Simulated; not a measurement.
Results of a calculation; reference values are marked as such.
Bh I, configuration [Rn] 5f14 6d5 7s2.

Code: a radial shooting solver on a logarithmic mesh with Libxc functionals. Model: Dirac Kohn-Sham, LDA (Slater exchange, Perdew-Wang correlation), spin-unpolarised, spherical densities, point nucleus; open shells are shared between the two j in proportion to 2j + 1; speed of light set to 171.295 atomic units (1.25 times the physical value, a model run).

Energy parts (eV):
| part | energy |
|---|---|
| total | -1074985.51 |
| kinetic | 1264735.31 |
| electron-nucleus | -2725207.64 |
| Hartree | 401413.13 |
| exchange-correlation | -15926.31 |

Orbitals (lengths in bohr, moments of r in powers of bohr; <r^-3> diverges for s and p1/2):
orbital,occ.,eigenvalue (eV),<r>,<r^2>,<r^-3>,small-component weight
1s1/2,2,-154814.1,0.01208,0.0002033,-,1.08e-01
2s1/2,2,-29409.61,0.04981,0.002979,-,2.56e-02
2p1/2,2,-28534.08,0.04054,0.002065,-,2.57e-02
2p3/2,4,-24185.93,0.04791,0.002792,55030,2.24e-02
3s1/2,2,-7788.764,0.1273,0.01863,-,9.04e-03
3p1/2,2,-7372.543,0.1193,0.01664,-,9.03e-03
3p3/2,4,-6340.604,0.1322,0.02029,13950,8.04e-03
3d3/2,4,-5657.432,0.1132,0.01500,2546,8.00e-03
3d5/2,6,-5429.303,0.1172,0.01598,2027,7.73e-03
4s1/2,2,-2147.754,0.2697,0.08209,-,3.46e-03
4p1/2,2,-1949.534,0.2664,0.08073,-,3.40e-03
4p3/2,4,-1661.776,0.2903,0.09558,3947,3.02e-03
4d3/2,4,-1332.091,0.2821,0.09148,690.6,2.88e-03
4d5/2,6,-1272.615,0.2892,0.09602,537.9,2.78e-03
4f5/2,6,-827.3196,0.2689,0.08352,146.2,2.57e-03
4f7/2,8,-809.3526,0.2723,0.08555,138.0,2.53e-03
5s1/2,2,-513.8874,0.5360,0.3213,-,1.26e-03
5p1/2,2,-429.0791,0.5495,0.3391,-,1.19e-03
5p3/2,4,-349.9579,0.5987,0.4024,1080,1.04e-03
5d3/2,4,-216.0594,0.6409,0.4657,166.6,8.89e-04
5d5/2,6,-201.9557,0.6578,0.4906,127.9,8.50e-04
5f5/2,6,-43.6060,0.8069,0.7662,23.34,5.67e-04
5f7/2,8,-40.8357,0.8203,0.7927,21.70,5.51e-04
6s1/2,2,-79.1209,1.152,1.481,-,3.19e-04
6p1/2,2,-52.2800,1.262,1.787,-,2.65e-04
6p3/2,4,-38.5508,1.413,2.246,179.7,2.11e-04
6d3/2,2,-6.4187,2.067,5.054,13.82,9.79e-05
6d5/2,3,-5.2995,2.187,5.694,9.866,8.74e-05
7s1/2,2,-5.9864,3.214,11.73,-,3.75e-05
7p1/2,0,-1.9573,4.323,21.70,-,1.91e-05
7p3/2,0,-1.2050,5.082,30.15,9.236,1.34e-05

The highest occupied level is 6d5/2 at -5.300 eV. The density falls to 0.001 e/bohr^3 at r = 4.84 bohr.

Run on one thread of a shared host, so times are rough (Arm Neoverse V2): 0.23 s of CPU time, 0.23 s wall, 14 iterations on 2728 mesh points.
